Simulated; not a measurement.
Isomers of C₂H₆F₁₂FeP₄ (singlet), relaxed with PBE-D4/def2-SVP; total energies from the program at B2PLYP/def2-TZVP.

| isomer | description | energy (Eh) |
| --- | --- | --- |
| A | trans-FeMe2(PF3)4 (C₂H₆F₁₂FeP₄) | -3906.84928 |
| B | cis-FeMe2(PF3)4 (C2H6F12FeP4) | -3906.86708 |

Correlated methods freeze 39 core orbitals; core or outer-core shells of Fe are correlated, in sets that lack core-valence functions. Single mean-field runs in def2-TZVP are fitted with def2-universal-jkfit.

Q: Work out the relative energies (1 Eh = 2625.5 kJ/mol) and the Boltzmann populations at 1200 K from electronic energies alone (R = 8.314 J/mol/K).

A: ΔE: A 46.7, B 0.0 kJ/mol. RT = 9.98 kJ/mol. Factors exp(−ΔE/RT): A 0.00928, B 1; sum 1.009. Populations: A 0.9 %, B 99.1 %. Zero-point energy, vibrational entropy and symmetry numbers are left out and can shift these; an error of 4 kJ/mol changes a ratio by a factor of 1.5. Over the other density-functional and correlated levels in def2 sets, the gap between B and A ranges from 23 to 36 kJ/mol.

Cost: two timed runs behind this (inputs of 25 atoms) took 13 s of wall time each, on one NVIDIA H100 GPU, with 2 threads of AMD EPYC 7R13. The hosts and some GPUs were shared, and the program was a development build.
